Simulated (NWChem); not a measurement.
|  | SMILES | formula | geometry optimised at |
|---|---|---|---|
| A | [OH][Pb][F] | PbHOF, singlet | PBE0/def2-SVP |
| B | [I][Cd][I] | CdI2 | PBE0/def2-SVP |
| C | [OH][PbH] | PbH2O, singlet | PBE0/def2-SVP |
| D | [OH][Pb][Br] | PbHOBr, singlet | PBE0/def2-SVP |

Question: Rank by static isotropic polarisability, lowest first, as NWChem gives it at CAM-B3LYP/def2-SVPD; def2 core potentials past Kr. Flexible species stand in one conformer each, which need not be the lowest.

Answer: A (43.4 bohr³), C (50.4 bohr³), D (71.3 bohr³), B (106.7 bohr³)
